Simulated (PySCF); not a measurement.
PySCF input for Si(H)(F)(OH)(OMe) (CH5FO2Si), SMILES CO[SiH](O)F, HF/def2-TZVP. Geometry: PBE0-D3(BJ)/def2-SVP. This is a generated structure with no PubChem entry under its InChIKey; it may be hypothetical. One conformer was computed; it need not be the lowest.

```python
import numpy as np
from pyscf import gto, scf, dft, lo
from pyscf.data import radii
from pyscf.prop.polarizability import rks as pol

mol = gto.M(
    atom='''
    Si    0.57257848    0.13595657    0.18738554
    O     1.70014328   -0.03377657   -0.98581875
    F     0.31837729   -1.26047022    0.97186552
    O    -0.85339901    0.55040079   -0.51531434
    C    -2.12022415    0.51846830    0.08895636
    H     1.07903172    1.10567187    1.17552245
    H     1.41827654   -0.45121356   -1.80557838
    H    -2.24584969    1.34507556    0.81052602
    H    -2.88654914    0.63125783   -0.69211912
    H    -2.29901306   -0.43375518    0.61678826
    ''',
    basis='def2-TZVP',
    charge=0,
    spin=0,
    max_memory=1600,
    verbose=4,
)
mf = scf.RHF(mol).density_fit(auxbasis='def2-universal-jkfit')
mf.conv_tol = 1e-10
mf.max_cycle = 100
mf.kernel()
mf.analyze()

# [left out here: the lines that compute and print the populations, bond orders and multipoles]
```

It prints:

```
[...]
MO #109 energy= 2.59880312093735   occ= 0
MO #110 energy= 2.61950324944414   occ= 0
MO #111 energy= 2.63040946192959   occ= 0
MO #112 energy= 2.6742681258474    occ= 0
MO #113 energy= 2.72722311018791   occ= 0
MO #114 energy= 2.75271580929825   occ= 0
MO #115 energy= 2.80288825621062   occ= 0
MO #116 energy= 2.84716631204104   occ= 0
MO #117 energy= 2.856465369161     occ= 0
MO #118 energy= 2.88041089878605   occ= 0
MO #119 energy= 2.9345952717955    occ= 0
MO #120 energy= 2.96658228748304   occ= 0
MO #121 energy= 3.0712148540745    occ= 0
MO #122 energy= 3.08379260083042   occ= 0
MO #123 energy= 3.11720285468417   occ= 0
MO #124 energy= 3.17369856927304   occ= 0
MO #125 energy= 3.26324379650986   occ= 0
MO #126 energy= 3.29241651988269   occ= 0
MO #127 energy= 3.34484291963636   occ= 0
MO #128 energy= 3.40526177572826   occ= 0
MO #129 energy= 3.47721113693346   occ= 0
MO #130 energy= 3.54343141789248   occ= 0
MO #131 energy= 3.61679036778516   occ= 0
MO #132 energy= 3.74565490512585   occ= 0
MO #133 energy= 3.76523598648557   occ= 0
MO #134 energy= 3.78910991637063   occ= 0
MO #135 energy= 3.79795901619396   occ= 0
MO #136 energy= 3.83331072536209   occ= 0
MO #137 energy= 3.87206377321661   occ= 0
MO #138 energy= 3.91262832379432   occ= 0
MO #139 energy= 3.91285700808254   occ= 0
MO #140 energy= 3.94429771669732   occ= 0
MO #141 energy= 4.15542844408736   occ= 0
MO #142 energy= 4.22400249111689   occ= 0
MO #143 energy= 4.50126662797468   occ= 0
MO #144 energy= 4.52697898560556   occ= 0
MO #145 energy= 4.5757668664391    occ= 0
MO #146 energy= 4.68817530345719   occ= 0
MO #147 energy= 4.89329256046629   occ= 0
MO #148 energy= 5.58168088445413   occ= 0
MO #149 energy= 5.58777092116049   occ= 0
MO #150 energy= 5.62801360676368   occ= 0
MO #151 energy= 5.64312371885803   occ= 0
MO #152 energy= 5.65747045688692   occ= 0
MO #153 energy= 5.68307848948893   occ= 0
MO #154 energy= 5.80092873455295   occ= 0
MO #155 energy= 5.8359016009218    occ= 0
MO #156 energy= 5.86633671949876   occ= 0
MO #157 energy= 5.91600128098209   occ= 0
MO #158 energy= 6.23640262802834   occ= 0
MO #159 energy= 6.30013846957986   occ= 0
MO #160 energy= 6.46424075410181   occ= 0
MO #161 energy= 6.68438930544151   occ= 0
MO #162 energy= 6.79271336015329   occ= 0
MO #163 energy= 6.89197498505021   occ= 0
MO #164 energy= 7.0001403052363    occ= 0
MO #165 energy= 7.01681559362456   occ= 0
MO #166 energy= 7.05135468869239   occ= 0
MO #167 energy= 7.08241269660387   occ= 0
MO #168 energy= 7.12141274033741   occ= 0
MO #169 energy= 7.19587585307767   occ= 0
MO #170 energy= 7.29694049652763   occ= 0
MO #171 energy= 7.36136056774511   occ= 0
MO #172 energy= 7.40377393783786   occ= 0
MO #173 energy= 7.41247855196736   occ= 0
MO #174 energy= 7.42643599327184   occ= 0
MO #175 energy= 7.4455150058585    occ= 0
MO #176 energy= 7.46677300637809   occ= 0
MO #177 energy= 7.48076133601271   occ= 0
MO #178 energy= 7.52918782134096   occ= 0
MO #179 energy= 7.64561548522419   occ= 0
MO #180 energy= 7.68702094329126   occ= 0
MO #181 energy= 7.80828999230438   occ= 0
MO #182 energy= 8.95966265720666   occ= 0
MO #183 energy= 8.9690285363246    occ= 0
MO #184 energy= 9.20456714536336   occ= 0
MO #185 energy= 9.23377409108639   occ= 0
MO #186 energy= 9.3965712683681    occ= 0
MO #187 energy= 12.2224792413503   occ= 0
MO #188 energy= 23.4041623582881   occ= 0
MO #189 energy= 45.0339947378117   occ= 0
MO #190 energy= 45.3610938243794   occ= 0
MO #191 energy= 58.7405908366581   occ= 0
 ** Mulliken pop on meta-lowdin orthogonal AOs  **
 ** Mulliken pop  **
pop of  0 Si 1s           2.00000
pop of  0 Si 2s           1.99981
pop of  0 Si 3s           0.75276
pop of  0 Si 4s           0.00753
pop of  0 Si 5s           0.00022
pop of  0 Si 2px          1.99999
pop of  0 Si 2py          1.99999
pop of  0 Si 2pz          1.99999
pop of  0 Si 3px          0.44702
pop of  0 Si 3py          0.50671
pop of  0 Si 3pz          0.53260
pop of  0 Si 4px          0.01183
pop of  0 Si 4py          0.01255
pop of  0 Si 4pz          0.01156
pop of  0 Si 5px          0.00246
pop of  0 Si 5py          0.00158
pop of  0 Si 5pz          0.00196
pop of  0 Si 6px          0.00008
pop of  0 Si 6py          0.00004
pop of  0 Si 6pz          0.00005
pop of  0 Si 3dxy         0.01496
pop of  0 Si 3dyz         0.01775
pop of  0 Si 3dz^2        0.01175
pop of  0 Si 3dxz         0.01197
pop of  0 Si 3dx2-y2      0.01131
pop of  0 Si 4dxy         0.00291
pop of  0 Si 4dyz         0.00465
pop of  0 Si 4dz^2        0.00191
pop of  0 Si 4dxz         0.00449
pop of  0 Si 4dx2-y2      0.00412
pop of  0 Si 4f-3         0.00094
pop of  0 Si 4f-2         0.00214
pop of  0 Si 4f-1         0.00124
pop of  0 Si 4f+0         0.00042
pop of  0 Si 4f+1         0.00117
pop of  0 Si 4f+2         0.00151
pop of  0 Si 4f+3         0.00098
pop of  1 O 1s            1.99999
pop of  1 O 2s            1.62751
pop of  1 O 3s            0.00211
pop of  1 O 4s            0.00160
pop of  1 O 5s            0.00009
pop of  1 O 2px           1.80958
pop of  1 O 2py           1.82171
pop of  1 O 2pz           1.50254
pop of  1 O 3px           0.00334
pop of  1 O 3py           0.00423
pop of  1 O 3pz           0.00365
pop of  1 O 4px           0.00285
pop of  1 O 4py           0.00149
pop of  1 O 4pz           0.00242
pop of  1 O 3dxy          0.00312
pop of  1 O 3dyz          0.00163
pop of  1 O 3dz^2         0.00100
pop of  1 O 3dxz          0.00540
pop of  1 O 3dx2-y2       0.00313
pop of  1 O 4dxy          0.00032
pop of  1 O 4dyz          0.00013
pop of  1 O 4dz^2         0.00015
pop of  1 O 4dxz          0.00048
pop of  1 O 4dx2-y2       0.00034
pop of  1 O 4f-3          0.00003
pop of  1 O 4f-2          0.00017
pop of  1 O 4f-1          0.00038
pop of  1 O 4f+0          0.00020
pop of  1 O 4f+1          0.00028
pop of  1 O 4f+2          0.00019
pop of  1 O 4f+3          0.00003
pop of  2 F 1s            1.99999
pop of  2 F 2s            1.84689
pop of  2 F 3s            0.00237
pop of  2 F 4s            0.00057
pop of  2 F 5s            0.00007
pop of  2 F 2px           1.93835
pop of  2 F 2py           1.84672
pop of  2 F 2pz           1.91350
pop of  2 F 3px           0.00145
pop of  2 F 3py           0.00103
pop of  2 F 3pz           0.00198
pop of  2 F 4px           0.00117
pop of  2 F 4py           0.00270
pop of  2 F 4pz           0.00166
pop of  2 F 3dxy          0.00163
pop of  2 F 3dyz          0.00319
pop of  2 F 3dz^2         0.00119
pop of  2 F 3dxz          0.00055
pop of  2 F 3dx2-y2       0.00243
pop of  2 F 4dxy          0.00024
pop of  2 F 4dyz          0.00051
pop of  2 F 4dz^2         0.00019
pop of  2 F 4dxz          0.00009
pop of  2 F 4dx2-y2       0.00040
pop of  2 F 4f-3          0.00005
pop of  2 F 4f-2          0.00004
pop of  2 F 4f-1          0.00005
pop of  2 F 4f+0          0.00003
pop of  2 F 4f+1          0.00000
pop of  2 F 4f+2          0.00009
pop of  2 F 4f+3          0.00004
pop of  3 O 1s            1.99999
pop of  3 O 2s            1.60669
pop of  3 O 3s            0.00304
pop of  3 O 4s            0.00140
pop of  3 O 5s            0.00010
pop of  3 O 2px           1.40221
pop of  3 O 2py           1.87270
pop of  3 O 2pz           1.78450
pop of  3 O 3px           0.00247
pop of  3 O 3py           0.00653
pop of  3 O 3pz           0.00461
pop of  3 O 4px           0.00290
pop of  3 O 4py           0.00208
pop of  3 O 4pz           0.00238
pop of  3 O 3dxy          0.00094
pop of  3 O 3dyz          0.00190
pop of  3 O 3dz^2         0.00173
pop of  3 O 3dxz          0.00475
pop of  3 O 3dx2-y2       0.00193
pop of  3 O 4dxy          0.00023
pop of  3 O 4dyz          0.00019
pop of  3 O 4dz^2         0.00019
pop of  3 O 4dxz          0.00041
pop of  3 O 4dx2-y2       0.00026
pop of  3 O 4f-3          0.00031
pop of  3 O 4f-2          0.00004
pop of  3 O 4f-1          0.00001
pop of  3 O 4f+0          0.00012
pop of  3 O 4f+1          0.00007
pop of  3 O 4f+2          0.00036
pop of  3 O 4f+3          0.00033
pop of  4 C 1s            1.99999
pop of  4 C 2s            1.00214
pop of  4 C 3s            0.00334
pop of  4 C 4s            0.00151
pop of  4 C 5s            0.00010
pop of  4 C 2px           0.81821
pop of  4 C 2py           1.11143
pop of  4 C 2pz           1.05323
pop of  4 C 3px           0.00477
pop of  4 C 3py           0.00367
pop of  4 C 3pz           0.00460
pop of  4 C 4px           0.00057
pop of  4 C 4py           0.00062
pop of  4 C 4pz           0.00056
pop of  4 C 3dxy          0.00225
pop of  4 C 3dyz          0.00336
pop of  4 C 3dz^2         0.00134
pop of  4 C 3dxz          0.00380
pop of  4 C 3dx2-y2       0.00431
pop of  4 C 4dxy          0.00005
pop of  4 C 4dyz          0.00023
pop of  4 C 4dz^2         0.00008
pop of  4 C 4dxz          0.00038
pop of  4 C 4dx2-y2       0.00014
pop of  4 C 4f-3          0.00005
pop of  4 C 4f-2          0.00007
pop of  4 C 4f-1          0.00009
pop of  4 C 4f+0          0.00008
pop of  4 C 4f+1          0.00021
pop of  4 C 4f+2          0.00187
pop of  4 C 4f+3          0.00026
pop of  5 H 1s            1.15401
pop of  5 H 2s            0.00452
pop of  5 H 3s            0.00134
pop of  5 H 2px           0.00109
pop of  5 H 2py           0.00324
pop of  5 H 2pz           0.00338
pop of  6 H 1s            0.61871
pop of  6 H 2s            0.00786
pop of  6 H 3s            0.00557
pop of  6 H 2px           0.00115
pop of  6 H 2py           0.00131
pop of  6 H 2pz           0.00120
pop of  7 H 1s            0.90449
pop of  7 H 2s            0.00512
pop of  7 H 3s            0.00204
pop of  7 H 2px           0.00015
pop of  7 H 2py           0.00100
pop of  7 H 2pz           0.00066
pop of  8 H 1s            0.88475
pop of  8 H 2s            0.00590
pop of  8 H 3s            0.00214
pop of  8 H 2px           0.00072
pop of  8 H 2py           0.00007
pop of  8 H 2pz           0.00085
pop of  9 H 1s            0.89864
pop of  9 H 2s            0.00519
pop of  9 H 3s            0.00213
pop of  9 H 2px           0.00017
pop of  9 H 2py           0.00129
pop of  9 H 2pz           0.00039
 [note: PySCF takes these on meta-Lowdin orbitals]
 ** Mulliken atomic charges  **
charge of    0Si =      1.61704
charge of    1O =     -0.80011
charge of    2F =     -0.56920
charge of    3O =     -0.70537
charge of    4C =     -0.02328
charge of    5H =     -0.16757
charge of    6H =      0.36421
charge of    7H =      0.08654
charge of    8H =      0.10557
charge of    9H =      0.09219
Dipole moment(X, Y, Z, Debye): -1.65326,  0.48553, -0.59132
Mulliken charges [ 1.0417 -0.6464 -0.4232 -0.4937 -0.1112 -0.0624  0.3584  0.1038  0.1144
  0.1186] spin [0. 0. 0. 0. 0. 0. 0. 0. 0. 0.]
lowdin charges [ 0.069  -0.1383 -0.0648  0.0178 -0.3199 -0.0569  0.1893  0.0984  0.1036
  0.1018] spin [0. 0. 0. 0. 0. 0. 0. 0. 0. 0.]
meta_lowdin charges [ 1.617  -0.8001 -0.5692 -0.7054 -0.0233 -0.1676  0.3642  0.0865  0.1056
  0.0922] spin [0. 0. 0. 0. 0. 0. 0. 0. 0. 0.]
IAO charges [ 1.7574 -0.8507 -0.5973 -0.7384 -0.105  -0.215   0.3825  0.1131  0.1351
  0.1184] spin [0. 0. 0. 0. 0. 0. 0. 0. 0. 0.]
bond order Si1-O2: Mayer 1.134, Wiberg (Lowdin) 1.662
bond order Si1-F3: Mayer 0.948, Wiberg (Lowdin) 1.593
bond order Si1-O4: Mayer 1.097, Wiberg (Lowdin) 1.521
bond order Si1-C5: Mayer 0.031, Wiberg (Lowdin) 0.184
bond order O4-C5: Mayer 0.878, Wiberg (Lowdin) 1.506
bond order Si1-H6: Mayer 0.982, Wiberg (Lowdin) 0.929
bond order Si1-H7: Mayer 0.030, Wiberg (Lowdin) 0.110
bond order O2-H7: Mayer 0.857, Wiberg (Lowdin) 1.011
bond order C5-H8: Mayer 0.988, Wiberg (Lowdin) 0.946
bond order C5-H9: Mayer 0.985, Wiberg (Lowdin) 0.945
bond order C5-H10: Mayer 0.985, Wiberg (Lowdin) 0.942
dipole / D [-1.6533  0.4855 -0.5913] traceless quadrupole (Buckingham) / D A [[ 0.3976 -1.3761 -1.8771]
 [-1.3761 -3.1087  6.0577]
 [-1.8771  6.0577  2.7111]]
ESP charges [ 1.048  -0.7467 -0.3599 -0.4305 -0.1919 -0.1233  0.4568  0.1017  0.1313
  0.1144]
Isotropic polarizability 37.7356427469
Polarizability anisotropy 6.61239129697
```

The run converged.
